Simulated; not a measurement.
A set of 12 reactions (redistribution), with CCSD(T)/CBS values in kJ/mol:

```
                                                                                                                         reaction     ΔE
                              `O[BH][GeH2][CH2]O` + `[SiH3][Al]([SiH3])[SiH3]` → `O[CH2][GeH2][SiH3]` + `O[BH][Al]([SiH3])[SiH3]`   15.2
                                                             `O[SiH](F)[SeH]` + `C[S][Zn][F]` → `F[SiH](F)[SeH]` + `C[S][Zn][OH]`    0.9
                                              `[F][GeH]([F])[Cl]` + `BC(C)([SiH3])C#N` → `N#[C][GeH]([F])[Cl]` + `BC(C)(F)[SiH3]`  155.8
                                                            `C[O][Sn][Cl]` + `[SH][GeH2][Cl]` → `[SH][Sn][Cl]` + `C[O][GeH2][Cl]`   -1.6
                                                         `N[SiH2]O[Si](N)(Cl)Cl` + `[SnH4]` → `N[SiH](Cl)Cl` + `N[SiH2][O][SnH3]`   94.0
                                                    `[AlH2][S][SnH3]` + `[CH3][AlH][SiH2]C` → `C[SiH2][AlH][SnH3]` + `C[S][AlH2]`   81.0
`CC(C)(C)[O][Ga]([Cl])[Cl]` + `C[O][Ge]([CH3])([CH3])[O][SiH3]` → `[SiH3][O][Ga]([Cl])[Cl]` + `C[O][Ge]([CH3])([CH3])[O]C(C)(C)C`   16.6
                                              `[OH][GeH]([OH])[GeH3]` + `F[CH2][AlH2]` → `[AlH2][GeH3]` + `[OH][GeH]([OH])[CH2]F`   -5.7
                                                 `[F][GeH]([SH])[Cl]` + `N#CC(N)O[SiH3]` → `N#[C][GeH]([F])[Cl]` + `NC(S)O[SiH3]`   52.1
                                          `[CH3][GeH]([F])[Br]` + `O[SiH](Cl)[SiH2]F` → `[CH3][GeH]([F])[SiH2]F` + `O[SiH](Cl)Br`  -27.0
                                                                                    `S[SiH2]BCl` + `CBCF` → `FCBCl` + `CB[SiH2]S`    2.0
                                                   `[F][GeH]([SH])[Cl]` + `NB(N)O[SiH3]` → `[NH2][GeH]([F])[Cl]` + `NB(S)O[SiH3]`   49.5
```

Calculated with an electronic-structure code (gas phase, PBE0-D4/def2-TZVP geometries, no zero-point term in ΔE). CCSD(T)/CBS adds triple-zeta CCSD(T) − MP2 to the extrapolated MP2 energy (def2 sets, frozen cores). Functionals use def2-TZVPP. B3LYP here is the variant with VWN-RPA as its local correlation; programs differ in this. def2 core potentials past Kr. For Br, Ga, Ge, Se, Sn outer-core shells are correlated without core-valence functions, which leaves a few kJ/mol of doubt a bond. Scalar relativity is left out up to krypton. Each species was taken in one conformer, which may not be the lowest.

Task: Give the mean, mean absolute and largest difference (level minus CCSD(T)/CBS, kJ/mol) for: PBE-D4, r2SCAN-D4, PBE0-D4, B3LYP-D4, ωB97X-V, ωB97M-V, PBE0, B3LYP, HF/def2-TZVPP, MP2/def2-TZVPP, CCSD/def2-TZVPP, CCSD(T)/def2-TZVPP, HF/def2-QZVPP, SCS-MP2/def2-QZVPP. (Best estimate.)

Result: Computed: 
```tsv
level	mean	mean absolute	largest
PBE-D4	0.3	4.6	-13.2
r2SCAN-D4	1.8	2.9	9.4
PBE0-D4	1.3	4.0	9.8
B3LYP-D4	2.0	4.0	10.2
ωB97X-V	0.8	2.7	6.5
ωB97M-V	0.8	3.3	10.9
PBE0	0.6	3.9	9.9
B3LYP	0.9	4.2	-9.8
HF/def2-TZVPP	2.6	7.1	-14.1
MP2/def2-TZVPP	0.7	3.5	13.2
CCSD/def2-TZVPP	-0.4	2.7	9.6
CCSD(T)/def2-TZVPP	-0.8	2.8	7.9
HF/def2-QZVPP	3.2	7.4	-13.3
SCS-MP2/def2-QZVPP	0.5	2.5	9.8
```

The largest T1 diagnostic in the set is 0.017, for `C[O][Sn][Cl]` (customary mark 0.02).

CCSD(T)/CBS is a level of theory with its own doubt, and the functionals carry their triple-zeta basis error, so these figures describe this set and don't rank the functionals.

Wall-clock times of runs on species here (4 to 28 atoms): PBE-D4/def2-TZVPP single point (46 runs), 0.71 to 24 s each on 2 to 11 threads, plus one NVIDIA H100 GPU for 4 of the runs; CCSD(T)/def2-QZVPP single point, 3.9 s on one NVIDIA H100 GPU, with 2 threads; r2SCAN-D4/def2-TZVPP single point (46 runs), 1.1 to 41 s each on 2 to 11 threads, plus one NVIDIA H100 GPU for 4 of the runs; wB97M-V/def2-TZVPP single point (46 runs), 3.3 to 52 s each on 2 to 11 threads, plus one NVIDIA H100 GPU for 4 of the runs; PBE0-D4/def2-TZVP relaxation (46 runs), 2.6 s to 3.9 min each on 2 to 11 threads, plus one NVIDIA H100 GPU for 7 of the runs; PBE0-D4/def2-TZVP vibrational analysis (32 runs), 22 s to 6.5 min each on 2 to 4 threads, plus one NVIDIA H100 GPU for one of the runs. They ran on various AMD EPYC, Arm Neoverse and Intel Xeon processors (where recorded). Some hosts and some GPUs were shared, so the times are rough. The program was a development build.
